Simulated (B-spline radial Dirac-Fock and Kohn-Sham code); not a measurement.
Two-hole binding energies of Am⁵⁺

System: the Am⁵⁺ ion, configuration 1s2 2s2 2p6 3s2 3p6 3d10 4s2 4p6 4d10 4f14 5s2 5p6 5d10 5f4 6s2 6p6.

Method: Dirac-Fock energy differences between relaxed states, corrected for Breit and QED terms. Computed with a B-spline atomic structure program. U is the two-hole binding energy less the two single-hole energies, the effective repulsion of the holes after relaxation. Each two-hole energy is an average over J within one jj subconfiguration.

```
          holes  E(a) (eV)  E(b) (eV)  E(ab) (eV)  U (eV)
           2s⁻²    23884.9    23884.9     48113.2   343.3
   2s⁻¹ 2p3/2⁻¹    23884.9    18581.6     42757.4   290.8
        2p3/2⁻²    18581.6    18581.6     37491.4   328.1
   2p1/2⁻¹ 3s⁻¹    23022.0     6213.0           ?       ?
   2s⁻¹ 3p3/2⁻¹    23884.9     4781.7     28797.3   130.7
2p1/2⁻¹ 3p3/2⁻¹    23022.0     4781.7     27942.0   138.3
        3p1/2⁻²     5822.2     5822.2     11759.7   115.4
3p1/2⁻¹ 3p3/2⁻¹     5822.2     4781.7     10700.7    96.8
3d3/2⁻¹ 3d5/2⁻¹     4171.9     3967.3      8249.8   110.7
        4d5/2⁻²      909.8      909.8      1861.9    42.2
        4f5/2⁻²      535.0      535.0      1114.1    44.1
        5p3/2⁻²      303.1      303.1       629.9    23.7
        5d3/2⁻²      192.1      192.1       406.2    22.0
        5d5/2⁻²      181.7      181.7       385.2    21.7
```

Question: Give the missing two-hole energy and U.

Answer: E(ab) = 29379.4 eV and U = 144.4 eV.
